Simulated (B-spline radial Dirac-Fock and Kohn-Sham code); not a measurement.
**Form factor and incoherent scattering function of Th²³⁺**

System: Th²³⁺, configuration [Kr] 4d10 4f14 5s2 5p5.

The run's input, task.json:

```json
{"items": [{
  "Z": 90,
  "q": 23,
  "cfg": [[1, 0, 2], [2, 0, 2], [2, 1, 6], [3, 0, 2], [3, 1, 6], [3, 2, 10], [4, 0, 2], [4, 1, 6], [4, 2, 10], [4, 3, 14], [5, 0, 2], [5, 1, 5]],
  "A": 232,
  "rrms": 5.7848,
  "do": ["scatter"],
  "s": [0.0, 0.05, 0.1, 0.15, 0.2, 0.25, 0.3, 0.35, 0.4, 0.45, 0.5, 0.6, 0.7, 0.8, 0.9, 1.0, 1.1, 1.2, 1.4, 1.6, 1.8, 2.0, 2.5, 3.0, 3.5, 4.0, 5.0, 6.0],
  "pz": [0, 0.1, 0.2, 0.3, 0.4, 0.5, 0.6, 0.8, 1.0, 1.2, 1.4, 1.6, 1.8, 2.0, 2.5, 3.0, 4.0, 5.0, 7.0, 10.0, 15.0, 20.0, 30.0, 40.0, 60.0, 100.0],
  "hv_scatter": [2000, 8047.8, 17479.3, 30000, 50000, 100000, 500000, 1000000]
}]}
```

Launch: `python xray_run.py task.json out`

Method: relativistic Hartree-Fock (Dirac-Fock) wave functions, averaged over the configuration. Computed with an atomic code on a B-spline grid. f₀ is the Fourier transform of the spherical electron density, S the Waller-Hartree incoherent function, and s = sin θ/λ. The electron scattering factor follows from the Mott-Bethe formula f_e = 0.023934 Å⁻¹·(Z − f₀)/s².

```tsv
s (Å⁻¹)	f₀	S	f_e (Å)
0	67.000	0.000	–
0.05	66.833	0.147	221.793
0.1	66.336	0.578	56.637
0.15	65.525	1.267	26.035
0.2	64.422	2.175	15.305
0.25	63.057	3.256	10.318
0.3	61.468	4.463	7.588
0.35	59.692	5.752	5.922
0.4	57.773	7.087	4.821
0.45	55.750	8.442	4.048
0.5	53.661	9.797	3.479
0.6	49.428	12.466	2.697
0.7	45.299	15.037	2.183
0.8	41.423	17.473	1.817
0.9	37.875	19.749	1.540
1	34.675	21.855	1.324
1.1	31.812	23.799	1.151
1.2	29.260	25.607	1.010
1.4	24.974	28.921	0.794
1.6	21.623	31.947	0.639
1.8	19.052	34.755	0.524
2	17.116	37.381	0.436
2.5	14.025	43.112	0.291
3	11.934	47.474	0.208
3.5	10.051	50.654	0.156
4	8.378	53.054	0.122
5	6.094	56.541	0.080
6	4.985	58.970	0.057
```

f₀ starts at the number of electrons, 67, and has fallen to half at s ≈ 1.04 Å⁻¹. The sum of ⟨r²⟩ over the electrons is 9.096 bohr². For an ion f_e diverges as s goes to zero, because of the net charge.
